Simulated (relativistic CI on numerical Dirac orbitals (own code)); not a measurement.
Calculated at this level of theory: Dirac-Coulomb-Breit CI, KLI orbitals optimised for each configuration, model QED (radiative potential, 1s self-energy scaled to tabulated hydrogen-like ionisation energies), unscaled Slater integrals (own radial code, finite nucleus).

Configuration list (outside the closed core 1s2): 2s²2p², 2s2p³, 2p⁴, 2s²2p3s, 2p³3s, 2s²2p3p, 2p³3p, 2s²2p3d, 2p³3d, 2s2p²3s, 2s2p²3p, 2s2p²3d, 2s²2p4s, 2s²2p4p, 2s²2p4d, 2s²2p4f, 2s²3s², 2s²3s3p, 2s²3s3d, 2s²2p5s, 2s²3p², 2s²2p5p, 2s2p²4s, 2s²2p5d, 2s²2p5f, 2s²2p5g, 2s²3p3d, 2s2p²4p, 2s2p²4d, 2s2p²4f, 2s2p3s², 2s²3d², 2s2p3s3p, 2s2p3s3d, 2s2p3p², 2s2p3p3d. Levels of other configurations are missing.

At this charge energies of transitions that change n are usually good to better than 1 %, and those within a shell (Δn = 0) to a few per cent.

Outline of the computed level scheme of Ac LXXXIV. Lowest level of each configuration: 2s²2p² ³P0 at 0.0 eV; 2s2p³ ³P°2 at 3810.1 eV; 2p⁴ ³P2 at 7784.4 eV; 2s²2p3s ³P°0 at 16288.6 eV; 2s²2p3p ³D1 at 16407.8 eV; 2s2p²3s ⁵P1 at 16678.7 eV; 2s2p²3p ³P°1 at 16810.3 eV; 2s²2p3d ³F°2 at 17520.3 eV; 2s2p²3d ³D1 at 17913.4 eV.

Some strong electric-dipole decays among the lowest 45 levels: 2s²2p3d ³D°1 → 2s²2p² ³P0 (4.5e+15 s⁻¹); 2s2p²3d ³D3 → 2s2p³ ³P°2 (3.3e+15 s⁻¹); 2s²2p3d ³F°3 → 2s²2p² ¹D2 (3.3e+15 s⁻¹); 2s2p²3d ³D2 → 2s2p³ ¹P°1 (3.0e+15 s⁻¹); 2s²2p3d ³P°2 → 2s²2p² ³P1 (2.8e+15 s⁻¹); 2s2p²3p ³P°1 → 2s²2p² ³P0 (1.2e+15 s⁻¹); 2s2p²3p ³D°1 → 2s²2p² ³P0 (1.0e+15 s⁻¹); 2s²2p3s ³P°0 → 2s²2p² ³P1 (6.2e+14 s⁻¹).

LS names give the leading component of a level, which can be under half, so a name can repeat, a term be missing and a line seem to break the LS rules.

Cost: the run behind this took 4.5 s of wall time on one thread (processor not recorded).
